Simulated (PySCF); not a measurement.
Predicted microwave data (PBE0-D3(BJ)/def2-SVP geometry optimisation, gas phase in PySCF 2.14.0) for one isomer of C3H11FSi2:

* Rotational constants: A = 2387, B = 1804, C = 1236 MHz
* Dipole components: |μa| = 0.76 D, |μb| = 1.14 D, |μc| = 0.12 D
* Inertial defect: -83.10 u·Å²
* κ: -0.01

Question: Which candidate fits, each taken in the one conformer that was computed?
A. `[CH3:1][SiH2:2][C@H:3]([F:4])[CH2:5][SiH3:6]` with C1–Si2–C3–F4 57°, Si2–C3–C5–Si6 165°
B. `[F:1][CH2:2][C@@H:3]([SiH3:4])[CH2:5][SiH3:6]` with F1–C2–C3–Si4 172°, C2–C3–C5–Si6 58°
C. `[CH3:1][C@H:2]([F:3])[CH:4]([SiH3:5])[SiH3:6]` with C1–C2–C4–Si5 77°

Answer: C. It is C[C@H](F)C([SiH3])[SiH3], an asymmetric top, point group C1. The candidates at the same level (rigid rotor, commonest isotopes):

```tsv
SMILES	A (MHz)	B (MHz)	C (MHz)	μa (D)	μb (D)	μc (D)	Δ (u·Å²)	point group	rotor
C[SiH2][C@H](F)C[SiH3]	4393	1027	1003	0.73	1.41	0.55	-102.85	C1	near-prolate asymmetric top
FC[C@@H]([SiH3])C[SiH3]	3148	1304	973.1	1.75	0.30	0.28	-28.86	C1	asymmetric top
C[C@H](F)C([SiH3])[SiH3]	2387	1804	1236	0.76	1.14	0.12	-83.10	C1	asymmetric top
```

`C[SiH2][C@H](F)C[SiH3]` has A 84 % too high; `FC[C@@H]([SiH3])C[SiH3]` has A 32 % too high. No structure here is proved a minimum.

Timing: 3 timed runs behind this (PBE0-D3(BJ)/def2-SVP geometry optimisation; inputs of 17 atoms) took 56 s to 2.6 min of wall time each, on one thread (processor not recorded).
